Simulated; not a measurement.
The numbers below are computed, except where a source is named.
I XVIII, 36 electrons, occupied as [Kr].

Code: a radial shooting solver on a logarithmic mesh with Libxc functionals. Model: Dirac Kohn-Sham, relativistic LDA (MacDonald-Vosko exchange, VWN5 correlation), spin-unpolarised, spherical densities, finite nucleus; Fermi nuclear charge, rms radius 4.75 fm.

Energy parts (eV):
part                       energy
total                 -190281.165
kinetic                201294.546
electron-nucleus      -446713.469
Hartree                 59217.273
exchange-correlation    -4079.515

Orbitals (lengths in bohr, moments of r in powers of bohr; <r^-3> diverges for s and p1/2):
1s1/2: occ. 2; eigenvalue (eV) -33197.50; <r> 0.02733; small-component weight 3.78e-02
2s1/2: occ. 2; eigenvalue (eV) -5502.885; <r> 0.1170; small-component weight 8.11e-03
2p1/2: occ. 2; eigenvalue (eV) -5197.367; <r> 0.09864; small-component weight 8.14e-03
2p3/2: occ. 4; eigenvalue (eV) -4901.351; <r> 0.1043; <r^-3> 5200; small-component weight 7.74e-03
3s1/2: occ. 2; eigenvalue (eV) -1439.195; <r> 0.3128; small-component weight 2.43e-03
3p1/2: occ. 2; eigenvalue (eV) -1312.303; <r> 0.3023; small-component weight 2.38e-03
3p3/2: occ. 4; eigenvalue (eV) -1255.575; <r> 0.3135; <r^-3> 1018; small-component weight 2.27e-03
3d3/2: occ. 4; eigenvalue (eV) -1031.816; <r> 0.2830; <r^-3> 164.6; small-component weight 2.16e-03
3d5/2: occ. 6; eigenvalue (eV) -1019.695; <r> 0.2865; <r^-3> 152.3; small-component weight 2.13e-03
4s1/2: occ. 2; eigenvalue (eV) -552.0640; <r> 0.6846; small-component weight 8.40e-04
4p1/2: occ. 2; eigenvalue (eV) -504.2750; <r> 0.6974; small-component weight 7.97e-04
4p3/2: occ. 4; eigenvalue (eV) -490.1056; <r> 0.7163; <r^-3> 257.3; small-component weight 7.69e-04

The highest occupied level is 4p3/2 at -490.11 eV. The density falls to 0.001 e/bohr^3 at r = 1.68 bohr. Summed over all electrons, <r^2> = 6.431 bohr^2, which gives a Langevin (diamagnetic) susceptibility term of -5.09 x 10^-6 cm^3/mol. The electron density at the nucleus is 2.463e+05 e/bohr^3. For comparison, the ionisation energy in NIST's Atomic Spectra Database is 505 eV (theoretical). In exact Kohn-Sham theory the highest level is minus the ionisation energy, but local and semilocal functionals leave it too shallow, through self-interaction and a potential that decays too fast; potentials with the right tail come closer.

Run time: the run behind this needed 0.09 s of wall time on one thread (processor not recorded).
